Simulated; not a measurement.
All-electron atom: neutral nickel in [Ar] 3d8 4s2.

All-electron calculation, scalar-relativistic Kohn-Sham, PBE, spin-polarised, spherical densities, point nucleus; open shells are filled with parallel spins first. Program: a radial shooting solver on a logarithmic mesh with Libxc functionals.

Energy parts (eV):
part                      energy
total                 -41376.913
kinetic                41951.685
electron-nucleus      -99310.406
Hartree                17703.492
exchange-correlation   -1721.684

Orbitals (lengths in bohr, moments of r in powers of bohr):
orbital  occ.  eigenvalue (eV)   <1/r>     <r^2>
1s down     1        -8212.078   28.09  0.003935
1s up       1        -8212.077   28.09  0.003935
2s up       1        -982.2384   6.068   0.07085
2s down     1        -981.1303   6.073   0.07074
2p up       3        -844.9547   5.955   0.05695
2p down     3        -844.1207   5.959   0.05684
3s up       1        -112.0668   1.920    0.6316
3s down     1        -109.8046   1.916    0.6342
3p up       3         -72.3764   1.773    0.7137
3p down     3         -70.1620   1.767    0.7191
3d up       5          -9.7669   1.372     1.335
3d down     3          -7.7918   1.343     1.469
4s up       1          -5.8102  0.4709     9.006
4s down     1          -5.4625  0.4571     9.513
4p up       0          -1.2765  0.3056     22.57
4p down     0          -1.1776  0.2926     24.53

The highest occupied level is 4s down at -5.462 eV. For comparison, the ionisation energy in NIST's Atomic Spectra Database is 7.640 eV (measured). In exact Kohn-Sham theory the highest level is minus the ionisation energy, but local and semilocal functionals leave it too shallow, through self-interaction and a potential that decays too fast; potentials with the right tail come closer. The density falls to 0.001 e/bohr^3 at r = 4.31 bohr. Summed over all electrons, <r^2> = 35.66 bohr^2, which gives a Langevin (diamagnetic) susceptibility term of -28.2 x 10^-6 cm^3/mol.

Timing: the calculation behind this took 0.17 s of wall time on one thread (processor not recorded).
